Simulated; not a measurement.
Species: Ti4+. Configuration: [Ar] (the NIST ground configuration). Calculated with a radial shooting solver on a logarithmic mesh with Libxc functionals: scalar-relativistic Kohn-Sham, SCAN, spin-polarised, spherical densities, finite nucleus; meta-GGA in the generalised Kohn-Sham scheme; Fermi nuclear charge, rms radius 3.5921 fm.

Normalised radial functions P(r) = r R(r), r in bohr:

r,2p,3p
0.00229,0.0019,0.0007
0.003256,0.0037,0.0014
0.004593,0.0072,0.0027
0.006531,0.0140,0.0052
0.009213,0.0266,0.0099
0.0131,0.0510,0.0190
0.01848,0.0949,0.0354
0.02628,0.1751,0.0652
0.03706,0.3088,0.1148
0.0527,0.5272,0.1949
0.07434,0.8355,0.3056
0.1057,1.2306,0.4389
0.1491,1.6042,0.5401
0.212,1.8031,0.5190
0.2991,1.6491,0.2715
0.4252,1.1384,-0.2288
0.5998,0.5500,-0.7822
0.8529,0.1623,-1.0710
1.203,0.0258,-0.8936
1.711,0.0016,-0.4534
2.413,0.0000,-0.1293
3.431,0.0000,-0.0160

2p: eigenvalue -504.89 eV, 0 radial nodes, <r> = 0.289 bohr, 90 % of the charge inside 0.475 bohr. 3p: eigenvalue -90.362 eV, 1 radial node at r = 0.368 bohr, <r> = 1.03 bohr, 90 % of the charge inside 1.56 bohr.

Timing: the run behind this took 0.13 s of wall time on one thread (processor not recorded).
